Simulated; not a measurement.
Reactions of B₂F₂H₂, SMILES `FBBF`.

Isolated molecules relaxed with PBE0-D4/def2-TZVP; ΔE leaves out vibrations. CBS: MP2 limit from def2 TZ/QZ plus the TZ coupled-cluster correction, frozen cores. This one scheme is used for every species. Functionals use def2-TZVPP. B3LYP here is the variant with VWN-RPA as its local correlation; programs differ in this. One conformer a species, not always the lowest.

```json
{"reaction": "`FBBF` + `OBO` → `OBOBF` + `BF`", "B2PLYP (eV)": "-1.73", "CCSD/CBS(def2) (eV)": "-1.70", "B3LYP-D4 (eV)": "-1.71", "ωB97M-V (eV)": "-1.71", "CCSD(T)/CBS(def2) (eV)": "-1.70"}
{"reaction": "`FBBF` + SiH₄ → `FBB[SiH3]` + H–F", "B2PLYP (eV)": "1.55", "CCSD/CBS(def2) (eV)": "1.42", "B3LYP-D4 (eV)": "1.49", "ωB97M-V (eV)": "1.50", "CCSD(T)/CBS(def2) (eV)": "1.41"}
{"reaction": "`FBBF` + `C=N` → `C=NBF` + `BF`", "B2PLYP (eV)": "-1.39", "CCSD/CBS(def2) (eV)": "-1.29", "B3LYP-D4 (eV)": "-1.42", "ωB97M-V (eV)": "-1.37", "CCSD(T)/CBS(def2) (eV)": "-1.30"}
{"reaction": "`FBBF` + CH₄ → `CBBF` + H–F", "B2PLYP (eV)": "1.44", "CCSD/CBS(def2) (eV)": "1.33", "B3LYP-D4 (eV)": "1.42", "ωB97M-V (eV)": "1.38", "CCSD(T)/CBS(def2) (eV)": "1.33"}
{"reaction": "`FBBF` + `C=C(N)[SiH3]` → `C=C([SiH3])NBF` + `BF`", "B2PLYP (eV)": "-1.82", "CCSD/CBS(def2) (eV)": "-1.81", "B3LYP-D4 (eV)": "-1.82", "ωB97M-V (eV)": "-1.84", "CCSD(T)/CBS(def2) (eV)": "-1.83"}
```

Largest T1 diagnostic: 0.014, for `FBBF`.

Wall times of runs on species here (2 to 13 atoms): PBE0-D4/def2-TZVPP single point (13 runs), 0.15 to 4.9 s each on 2 to 4 threads; PBE0-D4/def2-TZVP vibrational analysis (11 runs), 1.2 s to 2.5 min each on 2 threads. They ran on various AMD EPYC and Arm Neoverse processors (where recorded). Some hosts were shared, and the program was a development build.
